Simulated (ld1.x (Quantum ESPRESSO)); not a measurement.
# Scattering properties, TM potential for Fr (Z = 87)

```
Element                 : francium (Fr)
Generator               : ld1.x (Quantum ESPRESSO) 7.5
Type                    : norm-conserving Troullier–Martins (Kleinman–Bylander form)
Functional              : Wu–Cohen
Relativity              : fully relativistic
Frozen core             : [Rn]
Valence charge          : 1
Reference configuration : 6d0 7s0.5 7p0 (charge +0.5)
Partial waves           : 7s (bound): rc 4.20 bohr; 7p (bound, empty): rc 6.30 bohr; 6d (bound, empty): rc 1.10 bohr
Local potential         : the d channel
Core correction         : a·sin(br)/r model core inside 0.60 bohr
```

Open shells are filled in proportion to 2j + 1 (rel_dist='average').

The phase is arctan(r·u′/u) with u = r·R(r), unwrapped; energies in Ry, scanned from -2 to 5 Ry. A pole is an energy at which the radial function vanishes at the test radius. The pseudo phase is shifted by a multiple of π to meet the all-electron one at the reference energy, and phase errors are pseudo minus all-electron; the curves can meet again beyond the range given. Levels narrower than the energy grid can be missing from the lists of poles.

```tsv
channel	radius (bohr)	reference energy (Ry)	poles, all-electron	poles, pseudo	unbroken range about the reference energy with phases within 0.05 rad	phase error 1 Ry above the reference energy (rad)
s	6.79	-0.28	-0.17, 0.98, 2.76	-0.17, 0.78, 1.80, 3.68	below 0.2	-0.066
p1/2	6.79	-0.16	0.10, 1.32, 3.18	-0.52, 0.10, 1.24, 2.86	-0.5 to 0.5	-0.039
p3/2	6.79	-0.13	0.20, 1.51, 3.43	0.19, 1.22, 2.86	below 0.4	-0.413
d3/2	6.79	-0.15	-0.07, 0.80, 2.27, 4.30	-0.06, 0.82, 2.30, 4.33	not even at the reference energy	+0.009
d5/2	6.79	-0.13	-0.05, 0.83, 2.32, 4.36	-0.06, 0.82, 2.30, 4.33	not even at the reference energy	-0.004
```

Note: ghost states, extra bound levels that the all-electron valence spectrum of the same l lacks: s at -269.4 eV, p3/2 at -151.9 eV, p1/2 at -147.3 eV, s at -69.1 eV, d3/2 at -60.2 eV and 3 more. A true bound ghost makes a file unfit for plane-wave use.

Phases in the d3/2 channel:

```
E (Ry)  all-electron   pseudo
 -2.00         1.463    1.463
 -1.52         1.446    1.446
 -1.04         1.417    1.417
 -0.56         1.345    1.345
 -0.08        -1.539   -1.484
  0.40        -4.269   -4.195
  0.88        -4.745   -4.736
  1.36        -5.199   -5.106
  1.84        -7.745   -7.732
  2.32        -7.862   -7.857
  2.80        -7.964   -7.952
  3.28       -10.314   -9.925
  3.76       -10.925  -10.917
  4.24       -10.990  -10.986
  4.72       -11.038  -11.034
```

The run behind this took 2.2 s (wall time) on one thread (processor not recorded).
